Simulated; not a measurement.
Values are calculated unless marked as measured or tabulated.
Polarisability of neutral radon, [Rn], at imaginary frequency. Code: a radial shooting solver on a logarithmic mesh with Libxc functionals. Model: scalar-relativistic Kohn-Sham, LDA (Slater exchange, VWN5 correlation), spin-polarised, spherical densities, finite nucleus; Fermi nuclear charge, rms radius 5.6915 fm. Response by self-consistent Sternheimer equations with the Hartree and adiabatic LDA kernel, the relativistic mass of each level held fixed and spin-orbit coupling left out.

w (hartree)  alpha1(iw) (bohr^3)  alpha2(iw) (bohr^5)
0.00266                    35.61                305.0
0.0143                     35.57                304.7
0.0360                     35.32                303.0
0.0697                     34.54                297.7
0.118                      32.76                285.2
0.186                      29.51                261.3
0.280                      24.72                223.8
0.413                      18.97                175.4
0.605                      13.27                123.9
0.892                      8.493                77.96
1.35                       5.020                43.31
2.12                       2.739                20.90
3.59                       1.310                8.438
6.94                      0.4800                2.578
17.5                      0.1101               0.4490

Static values: alpha1 = 35.61 bohr^3 (5.277 angstrom^3; uncoupled 60.11), alpha2 = 305.0 bohr^5, alpha3 = 5695 bohr^7. C6 = 440.1, C8 = 19480, triple-dipole C9 = 11070 atomic units. One-pole (London) frequency 4 C6 / (3 alpha1^2) = 0.463 hartree, against 0.290 for minus the highest occupied eigenvalue. Recommended static value: 35 bohr^3 (Schwerdtfeger and Nagle, 2023 table).

The calculation behind this took 1.8 s (wall time) on one thread (processor not recorded).
